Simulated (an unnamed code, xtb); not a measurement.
## Ranking isomers of C3H4BrNOSi

5 gas-phase structures of C3H4BrNOSi, from a drawn sample of its isomers (lower ones may exist). Each was relaxed with GFN2-xTB:

A. `[SiH3]c1ocnc1Br`, a singlet
B. `[SiH3]c1cnc(Br)o1`, a singlet
C. `[SiH3]c1nc(Br)co1`, a singlet
D. `[SiH3]c1coc(Br)n1`, a singlet
E. `[SiH3]c1ncoc1Br`, a singlet

**Question.** Make a reasoned guess at their ranking by r2SCAN-D4/def2-SVP single-point energy.

**Answer.** Calculated order at r2SCAN-D4/def2-SVP: A (0.000), B (0.061), C (0.084), D (0.111), E (0.125) eV. Less than 1 kcal/mol parts B and C; C and D; D and E, so the order within those pairs means little.

Energies above the lowest of each column, in eV; the last columns are at PBE-D3(BJ)/def2-SVP geometries:

| structure | GFN2-xTB | HF/STO-3G | r2SCAN-D4/def2-SVP | PBE-D3(BJ)/def2-SVP | CCSD(T)/def2-SVP + ΔMP2/def2-TZVPP |
| --- | --- | --- | --- | --- | --- |
| A | 0.000 | 0.029 | 0.000 | 0.000 | 0.000 |
| B | 0.043 | 0.000 | 0.061 | 0.065 | 0.050 |
| C | 0.068 | 0.005 | 0.084 | 0.088 | 0.088 |
| D | 0.127 | 0.054 | 0.111 | 0.110 | 0.087 |
| E | 0.123 | 0.099 | 0.125 | 0.111 | 0.094 |

CCSD(T)/def2-SVP + ΔMP2/def2-TZVPP puts A lowest; HF/STO-3G picks B. CCSD(T)/def2-SVP + ΔMP2/def2-TZVPP orders those it was run on as A (0.000), B (0.050), D (0.087), C (0.088), E (0.094) eV. Less than 1 kcal/mol parts B and D; D and C; C and E, so the order within those pairs means little. C keeps a small imaginary mode. ΔMP2 is the change of the MP2 energy from the smaller to the larger basis.

Over these structures GFN2-xTB departs from r2SCAN-D4/def2-SVP by 0.010 eV on average once a common shift is removed. The r2SCAN-D4/def2-SVP energy: about 1.7 s on a shared host (unnamed code).

Hardware used for the timed runs behind this: 2 threads of Intel Xeon 6975P-C (Granite Rapids). The machines were shared with other jobs. The unnamed code was a development build.
